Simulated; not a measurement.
Th, configuration [Rn] 6d2 7s2. Method: Dirac Kohn-Sham, LDA (Slater exchange, Perdew-Zunger correlation), spin-unpolarised, spherical densities, point nucleus; open shells fill j = l - 1/2 first; computed with a radial shooting solver on a logarithmic mesh with Libxc functionals.

Spin-orbit splittings of the eigenvalues, e(l+1/2) - e(l-1/2), with zeta = 2 splitting/(2l+1) and mean radii in bohr:

shell  occ.  splitting (eV)  zeta (eV)  <r> j=l-1/2  <r> j=l+1/2
2p        6            3431       2288      0.04747      0.05743
3p        6           785.8      523.9       0.1431       0.1611
3d       10           161.3      64.51       0.1390       0.1444
4p        6           202.8      135.2       0.3304       0.3667
4d       10           37.49      15.00       0.3645       0.3755
4f       14           9.560      2.731       0.3677       0.3732
5p        6               ?          ?       0.7282       0.8080
5d       10           6.867      2.747       0.9139       0.9426
6p        6           7.917      5.278        1.718        1.949
6d        2          0.5139     0.2056        3.077        3.256

Estimate the 5p splitting.

Answer. 46.77 eV (zeta = 31.18 eV).

The calculation behind this took 0.18 s (wall time) on one thread (processor not recorded).
